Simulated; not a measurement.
The actinium ion Ac53+, 36 electrons, occupied as [Kr].

Calculated with a radial shooting solver on a logarithmic mesh with Libxc functionals: Dirac Kohn-Sham, LB94 model potential, spin-unpolarised, spherical densities, finite nucleus; Fermi nuclear charge, rms radius 5.6697 fm.

Energy parts (hartree):
part                   energy
kinetic            28927.4417
electron-nucleus  -56677.1228
Hartree             4430.4431
(The LB94 potential has no energy functional, so no total or exchange-correlation energy is given.)

Orbitals (lengths in bohr, moments of r in powers of bohr; r(max) is where P^2 peaks):
| orbital | occ. | eigenvalue (hartree) | <r> | r(max) | <1/r> | <r^2> |
|---|---|---|---|---|---|---|
| 1s1/2 | 2 | -4041.782 | 0.01432 | 0.008611 | 115.7 | 0.0002867 |
| 2s1/2 | 2 | -832.7953 | 0.05930 | 0.05097 | 29.10 | 0.004233 |
| 2p1/2 | 2 | -807.4015 | 0.04816 | 0.03663 | 29.10 | 0.002930 |
| 2p3/2 | 4 | -686.9254 | 0.05795 | 0.04520 | 21.99 | 0.004091 |
| 3s1/2 | 2 | -283.4974 | 0.1525 | 0.1429 | 10.76 | 0.02672 |
| 3p1/2 | 2 | -272.0282 | 0.1432 | 0.1323 | 10.69 | 0.02398 |
| 3p3/2 | 4 | -243.6919 | 0.1599 | 0.1489 | 8.824 | 0.02965 |
| 3d3/2 | 4 | -225.4730 | 0.1378 | 0.1145 | 8.714 | 0.02219 |
| 3d5/2 | 6 | -219.5413 | 0.1428 | 0.1190 | 8.325 | 0.02368 |
| 4s1/2 | 2 | -134.6668 | 0.3061 | 0.3026 | 5.146 | 0.1057 |
| 4p1/2 | 2 | -129.6247 | 0.3008 | 0.2966 | 5.082 | 0.1029 |
| 4p3/2 | 4 | -120.1577 | 0.3256 | 0.3231 | 4.422 | 0.1201 |

The highest occupied level is 4p3/2 at -3269.7 eV. For comparison, the ionisation energy in NIST's Atomic Spectra Database is 3264 eV (theoretical). In exact Kohn-Sham theory the highest level is minus the ionisation energy, but local and semilocal functionals leave it too shallow, through self-interaction and a potential that decays too fast; potentials with the right tail come closer. The density falls to 0.001 e/bohr^3 at r = 0.84 bohr. Summed over all electrons, <r^2> = 1.380 bohr^2, which gives a Langevin (diamagnetic) susceptibility term of -1.09 x 10^-6 cm^3/mol. The electron density at the nucleus is 4.856e+06 e/bohr^3.

Run time: the calculation behind this took 0.09 s (wall time) on one thread (processor not recorded).
